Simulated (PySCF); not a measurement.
The isolated species `FC1=CN=C(F)[N-]1` is ionised with synchrotron light (hν = 800.0 eV). Calculated photoelectron kinetic energies of its computed core levels, recoil neglected:

| line | kinetic energy (eV) |
| --- | --- |
| 1 | 514.58 |
| 2 | 512.51 |
| 3 | 512.05 |
| 4 | 400.98 |
| 5 | 400.80 |
| 6 | 111.98 |
| 7 | 111.81 |

Computed with PySCF, delta-SCF UKS SCAN, pcX-2 on the ionised atom, pcseg-1 elsewhere, spin-free X2C.

Question: Which element, shell and site does each line come from? Numbering: `[F:1][c:2]1[cH:3][n:4][c:5]([F:6])[n-:7]1`.

Answer: Against the vacuum level, binding energy = hν − kinetic energy.

| line | binding energy (eV) | level | atoms | environment |
| --- | --- | --- | --- | --- |
| 1 | 285.42 | C 1s | C3 | aromatic CH next to a ring nitrogen |
| 2 | 287.49 | C 1s | C2 | aromatic C–F carbon |
| 3 | 287.95 | C 1s | C5 | aromatic C–F carbon |
| 4 | 399.02 | N 1s | N4 | ring nitrogen |
| 5 | 399.20 | N 1s | N7 | two-coordinate ring nitrogen |
| 6 | 688.02 | F 1s | F6 | aryl fluorine |
| 7 | 688.19 | F 1s | F1 | aryl fluorine |

Question: Where does line 2 move with hν = 1000.0 eV?

Answer: To 1000.0 − 287.49 = 712.51 eV; every photoline shifts by the change in photon energy, +200.0 eV.

The listed C 1s values span 2.53 eV, from C3 (bonded to N (aromatic in the SMILES), C (aromatic in the SMILES) and H) to C5 (bonded to F and 2 N (aromatic in the SMILES)). Summing the Pauling electronegativity differences to the bonded atoms, each weighted by its formal bond order, gives +0.39 for the lowest site and +2.90 for the highest; no listed site has a larger sum than the highest.

Question: What is the N 1s shift of N7 against N4?

Answer: 399.20 − 399.02 = +0.18 eV, or +17 kJ/mol.

Other core shells, valence and Auger electrons aren't listed. The species carries charge -1, so core ionisation leaves a neutral species. The basis sets have no added diffuse functions. Isolated species at its PBE0-D3(BJ)/def2-SVP geometry, gas phase. The geometry's basis has no diffuse functions, a weakness for an anion.

The run took 46 s wall on one thread, Arm Neoverse V2 (shared host).
